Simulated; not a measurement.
Ionisation ladder of dysprosium, from Dy LIV to Dy LX. Each ion is in the ground configuration listed by NIST, and IE = E(next ion) - E(this ion). Method: non-relativistic Kohn-Sham, LDA (Slater exchange, Perdew-Wang correlation), spin-unpolarised, spherical densities, point nucleus; relativity is left out, which matters for an element this heavy; computed with a radial shooting solver on a logarithmic mesh with Libxc functionals.

species,configuration,E (hartree),"IE, Delta-SCF (eV)",-e(HOMO) (eV),HOMO,<r> HOMO (bohr),"IE, NIST (eV)",kind,error (eV)
Dy LIV,[Ne] 3s2 3p1,-8688.8151,4791.9,4738.6,3p,0.214,5066,theory,-274.1
Dy LV,[Ne] 3s2,-8512.7152,5007.7,4958.4,3s,0.225,5296,theory,-288.3
Dy LVI,[Ne] 3s1,-8328.6852,5102.8,5056.5,3s,0.224,5412,theory,-309.2
Dy LVII,[Ne],-8141.1621,11995.5,11851.7,2p,0.0811,12081,theory,-85.5
Dy LVIII,[He] 2s2 2p5,-7700.3341,12284.5,12139.7,2p,0.0806,12370,theory,-85.5
Dy LIX,[He] 2s2 2p4,-7248.8876,12575.0,12429.5,2p,0.0801,12690,theory,-115.0
Dy LX,[He] 2s2 2p3,-6786.7647,12866.7,12720.7,2p,0.0796,12986,theory,-119.3

Reference values: NIST Atomic Spectra Database (exp. = measured, semi-emp. = semi-empirical, theory = theoretical value adopted there). The ionisation energy per charge of the ion left behind rises most, in proportion, at Dy LVII ([Ne]), from 91.121 to 210.45 eV. Relativity is left out here, which matters for elements this heavy. Spin polarisation and multiplet splitting are left out, so open shells lie too high by an amount that depends on their filling.

Beside tabulated values, note that spin-unpolarised runs miss the spin-polarisation part of the exchange energy of open shells.

Time and hardware: 8 timed runs behind this took 0.03 to 3.4 s of wall time each (median 0.04 s), on one thread (processor not recorded).
